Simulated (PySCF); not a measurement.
Isomers of C3H12InN, from PySCF 2.14.0, PBE0-D3(BJ)/def2-SVP geometry optimisation, gas phase, def2 core potentials past Kr. One conformer each, no zero-point energy, no frequencies.

Question: Which isomer lies lower at this level?
A. In(NH3)Me3 (`[CH3][In]([CH3])([CH3])<-[NH3]`): A = 2232, B = 2224, C = 2124 MHz, dipole 4.46 D
B. `[H][In]([H])([H])<-[N](C)(C)C` (In(NMe3)H3): A = 4527, B = 1386, C = 1386 MHz, dipole 4.40 D

Answer: A. That is `[CH3][In]([CH3])([CH3])<-[NH3]` (In(NH3)Me3), 19.9 kcal/mol below the other.

```tsv
SMILES	mapped SMILES	E (Eh)	relative (kcal/mol)	relative (kJ/mol)	dipole (D)
[CH3][In]([CH3])([CH3])<-[NH3]	–	-366.08381	0.0	0.0	4.46
[H][In]([H])([H])<-[N](C)(C)C	–	-366.05208	19.9	83.3	4.40
```

Cost: of two timed runs behind this (PBE0-D3(BJ)/def2-SVP geometry optimisation), the shorter took 3.4 min of wall time and the longer 5.2 min, on one thread of Arm Neoverse N1 or Intel Xeon at 2.5 GHz. Shared hosts.
